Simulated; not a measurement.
Results of a calculation; reference values are marked as such.
Ti+, 21 electrons, occupied as [Ar] 3d2 4s1. Code: a radial shooting solver on a logarithmic mesh with Libxc functionals. Model: non-relativistic Kohn-Sham, exchange-only LDA, spin-polarised, spherical densities, point nucleus; open shells are filled with parallel spins first.

Local quantities along the radius. ELF = 1/(1 + alpha^2) is the electron localisation function; alpha = (tau - tau_W)/tau_unif compares the Pauli kinetic energy density with that of the uniform gas (summed over spins); -r V(r) is the screened charge that the Kohn-Sham potential of spin up presents (atomic units).

| r (bohr) | ELF | alpha | -r V(r) |
|---|---|---|---|
| 0.002618 | 1.000 | 0.01339 | 21.81 |
| 0.003437 | 1.000 | 0.01405 | 21.75 |
| 0.004475 | 1.000 | 0.01494 | 21.67 |
| 0.005874 | 1.000 | 0.01623 | 21.57 |
| 0.00771 | 1.000 | 0.01810 | 21.43 |
| 0.01004 | 1.000 | 0.02080 | 21.26 |
| 0.01318 | 0.999 | 0.02510 | 21.03 |
| 0.0173 | 0.999 | 0.03213 | 20.73 |
| 0.0227 | 0.998 | 0.04448 | 20.35 |
| 0.02956 | 0.996 | 0.06716 | 19.88 |
| 0.0388 | 0.987 | 0.1163 | 19.29 |
| 0.05093 | 0.948 | 0.2333 | 18.56 |
| 0.06632 | 0.788 | 0.5185 | 17.71 |
| 0.08705 | 0.429 | 1.154 | 16.69 |
| 0.1143 | 0.265 | 1.664 | 15.51 |
| 0.15 | 0.427 | 1.158 | 14.19 |
| 0.1953 | 0.720 | 0.6239 | 12.78 |
| 0.2563 | 0.841 | 0.4346 | 11.25 |
| 0.3365 | 0.772 | 0.5436 | 9.724 |
| 0.4381 | 0.304 | 1.514 | 8.260 |
| 0.5751 | 0.148 | 2.401 | 6.805 |
| 0.7549 | 0.623 | 0.7771 | 5.440 |
| 0.9908 | 0.830 | 0.4532 | 4.181 |
| 1.29 | 0.746 | 0.5829 | 3.197 |
| 1.693 | 0.406 | 1.209 | 2.489 |
| 2.223 | 0.206 | 1.964 | 2.055 |
| 2.894 | 0.375 | 1.290 | 1.810 |
| 3.799 | 0.618 | 0.7861 | 1.619 |
| 4.987 | 0.598 | 0.8194 | 1.425 |
| 6.546 | 0.281 | 1.601 | 1.237 |
| 8.523 | 0.028 | 5.901 | 1.101 |

On this mesh the ELF has minima near r = 0.11, 0.50, 2.2 bohr, which separate the shells, and maxima near 0.26 (0.84), 0.99 (0.83), 4.4 (0.64).

The run behind this took 0.13 s of wall time on one thread of Arm Neoverse V2. The host was shared, so the time is rough.
